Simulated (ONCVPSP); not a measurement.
**Varying the ONCV potential for U**

Base potential:

ONCVPSP 4.0.1 input, shortened (lines: element, Z, core and valence counts, functional; n l f; lmax; l rc ep ncon nbas qcut; lloc lpopt rc5 dvloc0; l nproj debl; icmod fcfact rcfact), revPBE, scalar-relativistic:

```
  U 92.00   13    5  -102130      upf
    1    0    2.00
    2    0    2.00
    2    1    6.00
    3    0    2.00
    3    1    6.00
    3    2   10.00
    4    0    2.00
    4    1    6.00
    4    2   10.00
    4    3   14.00
    5    0    2.00
    5    1    6.00
    5    2   10.00
    5    3    2.00
    6    0    2.00
    6    1    6.00
    6    2    2.00
    7    0    2.00
    3
    0    2.50    0.00    3    6    6.20
    1    2.30    0.00    5    8    6.00
    2    4.00    0.00    5   10    4.10
    3    1.65    0.00    5    8   10.60
    4    2    1.65    1.00
    0    2    2.70
    1    2    0.90
    2    1    3.00
    3    3    3.00
    0    0.00    0.00
```

In the p channel the program set the typed energies aside and used -0.929, 0.250 Ha.

Cutoffs, loose and tight: the cutoffs (Ha) at which the residual kinetic energy of the hardest occupied pseudo-wave falls to 1 and 0.1 mHa per electron. They do not see the model core or the augmentation charge, which bear on the density cutoff. Test errors are all-electron minus pseudo excitation energies from the reference, over the configurations 5f3 6s2 6p6 6d1 7s2; 5f3 6s2 6p6 6d1 7s1; 5f3 6s2 6p6 6d1 7s0; 5f4 6s2 6p6 6d1 7s0. A dash means not determined; rows that change the core or the reference have their own tests.

```tsv
change	outcome	cutoff, loose	cutoff, tight	bound ghosts	GHOST(+) flags above zero	largest test error (meV)
base	generated, projector energies reset by the program	45 Ha	51 Ha	none	none	-119
s: qcut 7.2; p: qcut 7; d: qcut 4.8; f: qcut 12.3	failed: ERROR pspot: first pseudo wave function has node, program will stop	–	–	–	–	–
local potential polynomial inside 1.60 bohr (lpopt 5, dvloc0 0 Ha)	generated, projector energies reset by the program	45 Ha	51 Ha	none	s, p	-105
p: rc 1.84	failed: ERROR pspot: first pseudo wave function has node, program will stop	–	–	–	–	–
d: nbas 8	generated, projector energies reset by the program	45 Ha	51 Ha	none	none	-114
f: debl 4.2	generated, projector energies reset by the program	45 Ha	51 Ha	none	none	-119
all radii scaled by about 0.91 (s 2.28, p 2.08, d 3.64, f 1.50 bohr); local potential polynomial inside 1.50 bohr (lpopt 2, dvloc0 1 Ha)	failed: ERROR pspot: first pseudo wave function has node, program will stop	–	–	–	–	–
```

Time and hardware: 6 timed runs behind this (3 unconverged or failed) lasted 0.7 to 7.6 s of wall time each (median 4.1 s), on one thread (processor not recorded).
